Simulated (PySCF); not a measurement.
Someone meant to run WB97X/STO-3G (PySCF) on hexafluorodisiloxane (F₆OSi₂), singlet, geometry from GFN2-xTB.

Here is a job for PySCF.
```python
from pyscf import gto, scf, dft

mol = gto.M(
    atom='''
F     2.21885290    0.19334445   -1.14768293
Si    1.49242503    0.32186169    0.23964350
F     2.33834457   -0.41456129    1.33748724
F     1.39842636    1.84874384    0.60070824
O     0.05739792   -0.36176336    0.18858272
Si   -1.48267425   -0.38331814   -0.20760702
F    -1.71986274    0.17718168   -1.65679789
F    -2.32640504    0.48452724    0.79431689
F    -1.97554429   -1.87206957   -0.14549515
''',
    basis='sto-3g',
    verbose=3,
)

mf = dft.RKS(mol)
mf.xc = 'wb977x'
mf.kernel()
```

Output, abridged:

```
Traceback (most recent call last):
  File "input.py", line 21, in <module>
  File "<string>", line 2, in kernel
  File "site-packages/pyscf/scf/hf.py", line 2089, in scf
  File "site-packages/pyscf/dft/rks.py", line 556, in dump_flags
  File "site-packages/pyscf/dft/rks.py", line 371, in dump_flags
  File "site-packages/pyscf/dft/rks.py", line 403, in do_nlc
  File "site-packages/pyscf/dft/libxc.py", line 364, in is_nlc
  File "site-packages/pyscf/dft/libxc.py", line 1435, in _get_xc
  File "site-packages/pyscf/dft/libxc.py", line 1426, in _get_system_xc
  File "site-packages/pyscf/dft/libxc.py", line 1279, in __init__
  File "site-packages/pyscf/dft/libxc.py", line 686, in parse_xc
  File "site-packages/pyscf/dft/libxc.py", line 637, in parse_token
KeyError: "LibXCFunctional: name 'WB977X' not found."
```

Question: Why isn't this the intended calculation, and what should change?

Answer: The functional is misspelt as wb977x. The run stops with an error: `KeyError: "LibXCFunctional: name 'WB977X' not found."`. Mend: type wb97x.
```diff
 mf = dft.RKS(mol)
-mf.xc = 'wb977x'
+mf.xc = 'wb97x'
 mf.kernel()
```
The mended run converges to -1236.87862 Eh.
